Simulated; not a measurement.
Two members of one family (Series BEt2X), computed with an electronic-structure code in the gas phase. The two geometries come from different levels. Binding counts from free atoms in the multiplicity of their measured ground term, without zero-point energy. The structures are stationary points that may keep the symmetry of their start.

First: BEt2Ph (singlet, charge 0, PBE-D4/def2-SVP geometry).

```xyz
26

B    -0.573   -0.824   -0.354
C     0.005   -2.296   -0.287
C     1.510   -2.521   -0.481
H    -0.584   -2.968   -0.951
H    -0.297   -2.620    0.744
H     1.799   -3.581   -0.322
H     1.823   -2.248   -1.511
H     2.116   -1.900    0.208
C    -2.026   -0.592   -0.943
C    -2.908    0.506   -0.334
H    -2.577   -1.556   -0.999
H    -1.810   -0.349   -2.018
H    -3.860    0.634   -0.890
H    -3.173    0.265    0.716
H    -2.396    1.487   -0.316
C     0.277    0.395    0.160
C     1.006    0.328    1.373
C     1.750    1.420    1.843
C     1.815    2.602    1.088
C     1.117    2.690   -0.127
C     0.346    1.606   -0.572
H     0.977   -0.595    1.974
H     2.294    1.346    2.799
H     2.410    3.457    1.448
H     1.166    3.614   -0.725
H    -0.206    1.699   -1.521
```

| level | HOMO (eV) | LUMO (eV) | gap (eV) | binding per atom (eV) |
| --- | --- | --- | --- | --- |
| PBE-D4/def2-SVP | -5.99 | -1.94 | 4.05 | 4.75 |
| PBE-D4/def2-TZVP | -6.06 | -2.05 | 4.02 | 4.69 |
| B3LYP-D4/6-31G | -6.59 | -0.93 | 5.65 | 4.52 |
| PBE0-D4/def2-SVP | -7.02 | -1.07 | 5.95 | 4.68 |
| PBE0-D4/def2-TZVP | -7.05 | -1.15 | 5.90 | 4.62 |

Second: BEt2(iBu) (singlet, charge 0, r2SCAN-D4/def2-SVP geometry).

```xyz
28

B     0.117    0.216   -0.428
C    -0.450   -0.894   -1.399
C    -0.701   -0.510   -2.861
H    -1.430   -1.134   -0.925
H     0.125   -1.836   -1.338
H    -1.237   -1.301   -3.411
H    -1.300    0.412   -2.946
H     0.246   -0.331   -3.396
C    -0.309    1.728   -0.617
C     0.784    2.430   -1.447
H    -0.389    2.239    0.360
H    -1.280    1.844   -1.130
H     0.568    3.503   -1.582
H     1.773    2.357   -0.961
H     0.882    1.989   -2.452
C     1.133   -0.150    0.736
C     0.487   -0.787    1.998
C    -0.036   -2.202    1.751
C    -0.610    0.103    2.586
H     1.667    0.761    1.064
H     1.900   -0.853    0.359
H     1.289   -0.868    2.758
H    -0.892   -2.204    1.056
H    -0.377   -2.661    2.693
H     0.743   -2.852    1.321
H    -1.467    0.189    1.896
H    -0.242    1.122    2.784
H    -0.992   -0.309    3.534
```

Question: Estimate how these quantities change from the first to the second (second minus first).

Answer: 
```json
{"level": "PBE-D4/def2-SVP", "Δ HOMO (eV)": "-0.36", "Δ LUMO (eV)": "0.63", "Δ gap (eV)": "0.99", "Δ binding per atom (eV)": "-0.51"}
{"level": "PBE-D4/def2-TZVP", "Δ HOMO (eV)": "-0.37", "Δ LUMO (eV)": "0.60", "Δ gap (eV)": "0.96", "Δ binding per atom (eV)": "-0.50"}
{"level": "B3LYP-D4/6-31G", "Δ HOMO (eV)": "-0.77", "Δ LUMO (eV)": "0.70", "Δ gap (eV)": "1.46", "Δ binding per atom (eV)": "-0.43"}
{"level": "PBE0-D4/def2-SVP", "Δ HOMO (eV)": "-0.69", "Δ LUMO (eV)": "0.74", "Δ gap (eV)": "1.43", "Δ binding per atom (eV)": "-0.48"}
{"level": "PBE0-D4/def2-TZVP", "Δ HOMO (eV)": "-0.70", "Δ LUMO (eV)": "0.70", "Δ gap (eV)": "1.39", "Δ binding per atom (eV)": "-0.47"}
```

Wall times: B3LYP-D4/6-31G single point (2 runs, 26 to 28 atoms), 2.2 to 3.1 s each; PBE-D4/def2-SVP single point (2 runs, 26 to 28 atoms), 2.5 to 3.7 s each; PBE0-D4/def2-SVP single point (2 runs, 26 to 28 atoms), 4 to 6 s each; PBE-D4/def2-TZVP single point (5 runs, 26 to 28 atoms), 5.5 to 27 s each; PBE-D4/def2-SVP relaxation (26 atoms), 27 s; r2SCAN-D4/def2-SVP relaxation (28 atoms), 67 s; PBE0-D4/def2-TZVP single point (7 runs, 26 to 28 atoms), 14 s to 4.6 min each. They ran on 4 threads of AMD EPYC 7B13 or Arm Neoverse V1. Launch command: `dft run in.yaml --threads 4 --pin off --events-out ev --progress --plain --max-ram 6963MiB`. Each time covers all that its run computed. The hosts were shared, and the program was a development build.
